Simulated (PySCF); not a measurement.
From one molecule to another.

First species: C7H12F2O.
SMILES: `C([C@@H]1[C@@H](F)O[C@@H]1CF)CC`

Second species: C₅H₁₀O₂SSi₂.
Atom-mapped SMILES: `[OH:1][Si@@H:2]([CH2:3][c:4]1[cH:5][cH:6][cH:7][o:8]1)[SiH2:9][SH:10]` (hydrogens: H11 on O1; H12 on Si2; H13, H14 on C3; H15 on C5; H16 on C6; H17 on C7; H18, H19 on Si9; H20 on S10)

Geometry (GFN2-xTB, Å), atoms numbered from 1 in this order:
```
atom  x, y, z in Å
O1     2.615   -2.056   -0.731
Si2    1.533   -0.838   -0.765
C3    -0.228   -1.531   -0.444
C4    -1.198   -0.421   -0.314
C5    -2.446   -0.219   -0.822
C6    -2.864    1.059   -0.368
C7    -1.840    1.543    0.379
O8    -0.822    0.657    0.416
Si9    2.260    0.427    1.017
S10    2.156    2.548    0.628
H11    2.569   -2.812   -1.311
H12    1.482   -0.236   -2.108
H13   -0.567   -2.202   -1.232
H14   -0.212   -2.112    0.483
H15   -3.004   -0.894   -1.438
H16   -3.797    1.540   -0.573
H17   -1.712    2.460    0.919
H18    1.503    0.220    2.257
H19    3.679    0.302    1.342
H20    0.888    2.577    0.255
```

Levels: PBE0/pcSseg-1 for HOMO energy, LUMO energy and HOMO–LUMO gap. Geometries: GFN2-xTB. Each structure is a single optimised conformer of the isolated species, non-relativistic unless stated. Electronic properties by PySCF.

Dipoles, sizes and rotational constants follow the conformer. The torsions of the flexible species, by atom-mapped SMILES:
- `[CH3:1][CH2:2][CH2:3][C@@H:4]1[C@@H:5]([F:6])[O:7][C@@H:8]1[CH2:9][F:10]`: C1–C2–C3–C4 177°, C2–C3–C4–C5 -81°, O7–C8–C9–F10 179°

The conformers of `O[Si@@H](Cc1ccco1)[SiH2]S` aren't listed.

Values for the first species:

```
HOMO energy   : -8.26 eV
LUMO energy   : 1.19 eV
HOMO–LUMO gap : 9.45 eV
```

Estimate the same properties for the second species, and the change in each.

```tsv
property	first	second	second less first
HOMO energy	-8.26 eV	-6.53 eV	+1.73 eV
LUMO energy	1.19 eV	-0.50 eV	-1.69 eV
HOMO–LUMO gap	9.45 eV	6.03 eV	-3.42 eV
```

Of two timed runs behind this (PBE0/pcSseg-1 NMR shielding; inputs of 20 to 22 atoms), the shorter took 91 s of wall time and the longer 1.8 min, on one thread of Arm Neoverse N1. The hosts were shared with other jobs, which can slow a run.
